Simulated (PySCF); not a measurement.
Results of a calculation; reference values are marked as such.
## C2H11GeOSi2

The system: C2H11GeOSi2, a small molecule (built as: Si site whose three back bonds go to SiH3, CH3, OGeH3; end group CH2); neutral, doublet. The structure, one conformer, was relaxed in the gas phase by PBE0-D3(BJ)/def2-SVP. No frequency run checks that it is a minimum.

SMILES: [CH2][Si](C)([SiH3])[O][GeH3]

Coordinates in Å:
```
Si1    -0.228    0.335   -0.421
Si2    -1.501   -1.190    0.863
C3     -0.767    0.297   -2.211
O4      1.381   -0.102   -0.349
Ge5     2.485   -0.571    0.962
C6     -0.495    2.004    0.323
H7     -2.961   -0.865    0.768
H8     -1.110   -1.121    2.308
H9     -1.312   -2.605    0.407
H10    -0.159    0.999   -2.803
H11    -1.825    0.587   -2.305
H12    -0.643   -0.711   -2.635
H13     3.846   -0.820    0.298
H14     1.940   -1.847    1.631
H15     2.565    0.579    1.985
H16    -1.362    2.627    0.075
H17     0.137    2.404    1.125
```

EPR values by unrestricted B3LYP, IGLO-III on C O Si, def2-TZVP-core on Ge, pcH-1 on H (-core: s and p functions uncontracted, three tight s functions added).

(1) Predict g and the largest hyperfine couplings. Where does the spin sit?

(2) How do the isotropic couplings move with BHandHLYP?

Results:

(1) g = 2.0021, 2.0027, 2.0029. The spin sits on C6 (102 %, bonded to 1 Si + 2 H) by Mulliken populations.
| atom | isotope | isotropic (MHz) | dipolar, principal values (MHz) |
| --- | --- | --- | --- |
| C6 | 13C | 73.2 | -72.2, -72.1, 144.3 |
| H16 | 1H | -55.6 | -35.1, -0.7, 35.8 |
| H17 | 1H | -55.5 | -35.1, -0.7, 35.8 |
| Si2 | 29Si | -63.9 | -11.2, 5.0, 6.3 |
| Si1 | 29Si | 44.5 | -2.9, 0.9, 2.1 |
| H9 | 1H | 31.7 | -1.4, -0.4, 1.8 |

(2) C6 73.2 to 94.2 MHz, H16 -55.6 to -65.1 MHz, H17 -55.5 to -65.0 MHz, Si2 -63.9 to -59.2 MHz.

Hyperfine couplings lack scalar relativity, which matters from Cu on.

The 2 runs behind this took 10 min in all, one thread each of Arm Neoverse V2 on a shared host, launched as `OMP_NUM_THREADS=1 python cluster_run.py task.json out`.
